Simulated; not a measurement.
Input (PBE0/def2-TZVP):

Input:
```yaml
crystal:
  periodic: [false, false, false]
  atoms:
    - {symbol: Li, position_ang: [-0.00000000, -0.00000000, -3.55343741]}
    - {symbol: Cs, position_ang: [0.00000000, 0.00000000, 0.19382386]}
basis:
  gaussian:
    orbitals: def2-TZVP
hamiltonian:
  xc: {name: PBE0}
relax: {f_tol: 0.003, max_steps: 100}
```

End of the output:

```
integrals: 0.02 GiB planned
475 factors; integrals over basis functions are off by at most 1.5e-4 eV
mean field: 0.10 GiB planned
mean field evaluation 1: about -751.6127 eV, gradient 5.4e0 eV
mean field evaluation 2: about -751.5510 eV, gradient 6.6e0 eV
mean field evaluation 4: about -751.8318 eV, gradient 7.9e-2 eV
mean field evaluation 8: about -751.8314 eV, gradient 8.6e-4 eV
mean field -751.83142414 eV, -27.6292952273 hartree, gradient 7.6e-5 eV, S^2 0.000000; 0 other end points of the search recorded, 0 dependent functions left out
the calculation of the forces begins
reference -751.83144797 eV, -27.6292961031 hartree; 6, 6 occupied and 37, 37 virtual orbitals, 475 factors
relax step   1: F+E_penalty+E_count = -751.83142414 eV  Δ(F+E_penalty+E_count) = +0.000e0 eV  max|allowed force component| = 9.922e-4 eV/Å  Δτ_max = 0.0000 Å  (22 SCF iters, accepted)
Total energy: -751.83144797 eV, -27.6292961031 hartree
Atom 0 at    -0.000000    -0.000000    -3.553437 Å, force     0.000000     0.000000    -0.000992 eV/Å
Atom 1 at     0.000000     0.000000     0.193824 Å, force    -0.000000    -0.000000     0.000992 eV/Å
Dipole moment:    -0.000000     0.000000     1.049393 e Å
```
